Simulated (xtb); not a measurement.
xtb input:

```bash
xtb mol.xyz --gfn 1 --sp --chrg 1 --uhf 0
```
mol.xyz:
```
3

Sb     0.73895523     0.42056291     0.25356927
Br    -0.88858656     1.06228439    -1.43424961
Br    -0.18817678    -1.67510462     1.06476296
```

Task: Predict the final energy.

Result: -9.85877 Eh (GFN1-xTB).
